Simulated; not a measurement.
A set of 12 reactions (ligand exchange), with CCSD(T)/CBS values in kJ/mol:

```
                                                                        reaction      ΔE
                         `O=C[NH][SnH2][OH]` + H₂Se → `[OH][SnH2][SeH]` + `NC=O`   -48.5
                        `[SH][SnH]([Cl])[Cl]` + H–F → `[F][SnH]([Cl])[Cl]` + H₂S    13.5
             `B[Si](F)(Cl)O[SiH3]` + `CC[SeH]` → `B[Se]CC` + `F[SiH](Cl)O[SiH3]`  -127.4
                       `N[Si](O)(F)Br` + `O[SiH3]` → `O[Si](F)(Br)O[SiH3]` + NH₃   -61.9
`B[Si](F)(Cl)O[SiH3]` + `[NH2][Ge][OH]` → `[NH2][Ge][O][SiH3]` + `B[Si](O)(F)Cl`    -2.8
                                       `BO[SiH2]C` + `CBN` → `CBN[SiH2]C` + `BO`    45.4
                             `BC[SiH2]Cl` + `NB(O)Cl` → `BOB(N)Cl` + `C[SiH2]Cl`  -104.6
                   `NC[SiH2]O` + `O[Si](O)(O)O` → `O[SiH2]O[Si](O)(O)O` + CH₃NH₂  -137.9
                   `C=C[SiH2]S[SiH](Cl)Cl` + H–F → `F[SiH](Cl)Cl` + `C=C[SiH2]S`   -68.6
            `O[Si](O)(O)N[Si](O)(O)O` + CH₃OH → `CO[Si](O)(O)O` + `N[Si](O)(O)O`   -20.3
                                   `NB(O)C1C=C1` + `C=N` → `C=NB(N)O` + `C1=CC1`   -42.9
   `B[SiH]1[C@@H](F)[C@@H]1F` + `CC(N)=O` → `BNC(C)=O` + `F[C@H]1[SiH2][C@@H]1F`  -117.6
```

Program: an electronic-structure code. Geometries: PBE0-D4/def2-TZVP. ΔE: electronic, gas phase. CCSD(T)/CBS adds triple-zeta CCSD(T) − MP2 to the extrapolated MP2 energy (def2 sets, frozen cores). This one scheme is used for every species. Functionals use def2-TZVPP. B3LYP here is the variant with VWN-RPA as its local correlation; programs differ in this. Elements past krypton have def2 core potentials. For Br, Ge, Se, Sn outer-core shells are correlated without core-valence functions, which leaves a few kJ/mol of doubt a bond. Scalar relativity is left out up to krypton. Each species was taken in one conformer, which may not be the lowest.

Q: Give the mean, mean absolute and largest difference (level minus CCSD(T)/CBS, kJ/mol) for: r2SCAN-D4, PBE0-D4, B3LYP-D4, ωB97X-V, ωB97M-V, B2PLYP, PBE, r2SCAN, PBE0, B3LYP, CCSD/def2-TZVPP, HF/def2-QZVPP, MP2/def2-QZVPP, SCS-MP2/def2-QZVPP. (Estimate.)

A: the program gave:
```tsv
level	mean	mean absolute	largest
r2SCAN-D4	-0.5	4.4	14.4
PBE0-D4	3.0	6.2	12.1
B3LYP-D4	-1.1	4.1	7.4
ωB97X-V	-0.6	3.4	-12.6
ωB97M-V	-0.7	2.9	-7.7
B2PLYP	-3.5	5.2	-18.6
PBE	2.3	8.1	21.3
r2SCAN	-1.1	5.5	14.4
PBE0	1.1	6.3	-14.3
B3LYP	-4.4	8.8	-29.4
CCSD/def2-TZVPP	-1.6	3.3	-13.1
HF/def2-QZVPP	-10.8	16.7	-46.0
MP2/def2-QZVPP	-0.5	3.0	-8.6
SCS-MP2/def2-QZVPP	-2.6	3.0	-8.0
```

The largest T1 diagnostic in the set is 0.016, for `B[SiH]1[C@@H](F)[C@@H]1F` (customary mark 0.02).

CCSD(T)/CBS is a level of theory with its own doubt, and the functionals carry their triple-zeta basis error, so these figures describe this set and don't rank the functionals.

Wall-clock times of runs on species here (2 to 16 atoms): PBE0-D4/def2-TZVPP single point (46 runs), 0.15 to 12 s each on 2 to 4 threads, plus one NVIDIA H100 GPU for 4 of the runs; wB97X-V/def2-TZVPP single point (46 runs), 0.4 to 17 s each on 2 to 4 threads, plus one NVIDIA H100 GPU for 4 of the runs; MP2/def2-QZVPP single point (35 runs), 3.9 to 40 s each on 2 to 4 threads, plus one NVIDIA H100 GPU for 4 of the runs; PBE0-D4/def2-TZVP vibrational analysis (38 runs), 1.2 s to 4.1 min each on 2 to 4 threads, plus one NVIDIA H100 GPU for 2 of the runs. They ran on various AMD EPYC and Arm Neoverse processors (where recorded). Some hosts and some GPUs were shared, and the program was a development build.
